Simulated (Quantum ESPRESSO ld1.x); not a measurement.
Pu90+, 4 electrons, occupied as [He] 2s2. All-electron calculation, scalar-relativistic Kohn-Sham, LDA (Slater exchange, VWN5 correlation), spin-unpolarised, spherical densities, point nucleus. Program: ld1.x of Quantum ESPRESSO 7.5.

Radial electron density D(r) = 4 pi r^2 rho(r):

```
   r/bohr * D(r) (the largest magnitude, 127, reaches the edge; | marks zero)
 0.001021 |          *
 0.001227 |             *
 0.001487 |                *
 0.001787 |                    *
 0.002148 |                         *
 0.002582 |                              *
 0.003103 |                                   *
  0.00376 |                                         *
  0.00452 |                                               *
 0.005433 |                                                   *
  0.00653 |                                                      *
  0.00785 |                                                      *
 0.009511 |                                                   *
  0.01143 |                                             *
  0.01374 |                                     *
  0.01652 |                             *
  0.02001 |                     *
  0.02406 |                *
  0.02892 |               *
  0.03476 |                *
  0.04178 |                 *
  0.05063 |                *
  0.06085 |             *
  0.07315 |       *
  0.08792 |   *
   0.1057 |*
   0.1281 *
   0.1539 *
    0.185 *
```

D(r) has 2 maxima, at r = 0.00730, 0.0435 bohr, and minima at 0.0285 bohr, inside which lie 2.08 electrons.

Timing: the run behind this took 0.7 s on one thread (processor not recorded).
